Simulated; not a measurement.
Reactions of CH$_{7}$BOSSi (`CB(S)O[SiH3]`).

Isolated molecules relaxed with PBE0-D4/def2-TZVP; ΔE leaves out vibrations. CCSD(T)/CBS is the MP2 limit (def2-TZVPP, def2-QZVPP) plus CCSD(T) − MP2 in def2-TZVPP, frozen cores. This one scheme is used for every species. DFT in def2-TZVPP. No spin–orbit coupling; open shells (•) take unrestricted orbitals. For Br outer-core shells are correlated without core-valence functions, which leaves a few kJ/mol of doubt a bond. Scalar relativity is left out up to krypton. One conformer a species, not always the lowest.

```tsv
reaction	CCSD(T)/CBS(def2) (kcal/mol)
`CB(S)O[SiH3]` + `C=CCF` → `FC/C=C/[SiH3]` + `CB(O)S`	?
`CB(S)O[SiH3]` + `O=CC[SiH3]` → `CB(S)C[SiH3]` + `O=CO[SiH3]`	15.0
`CB(S)O[SiH3]` + `C[Si](O)(S)Cl` → `CB(C)O[SiH3]` + `O[Si](S)(S)Cl`	?
`CB(S)O[SiH3]` + HBr → `CB(S)Br` + `O[SiH3]`	?
`CB(S)O[SiH3]` + CH₃OH → `COB(S)O[SiH3]` + CH₄	-30.4
`CB(S)O[SiH3]` + `BO[SiH3]` → `[SiH3]OB(S)O[SiH3]` + `BC`	5.2
`CB(S)O[SiH3]` + `CC(N)S` → `NC([SiH3])S` + `COB(C)S`	36.1
`CB(S)O[SiH3]` → `[SiH3]O[B]S`• + `[CH3]`•	106.3
`CB(S)O[SiH3]` + `C=CSC=O` → `O=CS[SiH3]` + `C=COB(C)S`	15.5
`CB(S)O[SiH3]` + NH₃ → `CB(N)S` + `O[SiH3]`	3.6
```

Fill in the missing values. (Estimate.)

The program gave: `CB(S)O[SiH3]` + `C=CCF` → `FC/C=C/[SiH3]` + `CB(O)S`: +19.8 kcal/mol; `CB(S)O[SiH3]` + `C[Si](O)(S)Cl` → `CB(C)O[SiH3]` + `O[Si](S)(S)Cl`: +5.1 kcal/mol; `CB(S)O[SiH3]` + HBr → `CB(S)Br` + `O[SiH3]`: +9.4 kcal/mol.

Largest T1 diagnostic: 0.017, for `O=CS[SiH3]`.

Wall times of runs on species here (2 to 14 atoms): PBE0-D4/def2-TZVPP single point (29 runs), 0.25 to 6 s each on 2 to 4 threads, plus one NVIDIA H100 GPU for 2 of the runs; PBE0-D4/def2-TZVP vibrational analysis (23 runs), 1.7 s to 5.7 min each on 2 to 4 threads, plus one NVIDIA H100 GPU for one of the runs. They ran on various AMD EPYC, Arm Neoverse and Intel Xeon processors (where recorded). Some hosts and some GPUs were shared with other jobs. The program was a development build.
